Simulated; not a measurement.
Trend from Cr+ to Sg+: ionisation energy by Delta-SCF between NIST ground configurations, and size. All-electron calculation, Dirac Kohn-Sham, PBE, spin-unpolarised, spherical densities, finite nucleus; open shells fill j = l - 1/2 first; Fermi nuclear charge, rms radius of each element as measured or else 0.836 A^(1/3) + 0.57 fm. Program: a radial shooting solver on a logarithmic mesh with Libxc functionals.

| species | configuration | IE (eV) | NIST (eV) | kind | -e(HOMO) (eV) | outermost | <r> outermost (bohr) | r at 0.001 e/bohr^3 (bohr) |
|---|---|---|---|---|---|---|---|---|
| Cr+ | [Ar] 3d5 | 15.985 | 16.486 | exp. | 9.815 (3d5/2) | 3d5/2 | 1.42 | 3.63 |
| Mo+ | [Kr] 4d5 | 15.290 | 16.2 | semi-emp. | 10.260 (4d5/2) | 4d5/2 | 1.91 | 4.00 |
| W+ | [Xe] 4f14 5d4 6s1 | 15.537 | 16.4 | semi-emp. | 11.907 (5d3/2) | 6s1/2 | 2.98 | 4.30 |
| Sg+ | [Rn] 5f14 6d3 7s2 | 17.651 | 17.1 | semi-emp. | 12.394 (6d3/2) | 7s1/2 | 2.81 | 4.44 |

Reference values: NIST Atomic Spectra Database (exp. = measured, semi-emp. = semi-empirical, theory = theoretical value adopted there). Spin polarisation and multiplet splitting are left out, so open shells lie too high by an amount that depends on their filling.

Beside tabulated values, note that spin-unpolarised runs miss the spin-polarisation part of the exchange energy of open shells.

Cost: 8 timed runs behind this needed 0.12 to 0.34 s of wall time each (median 0.23 s), on one thread (processor not recorded).
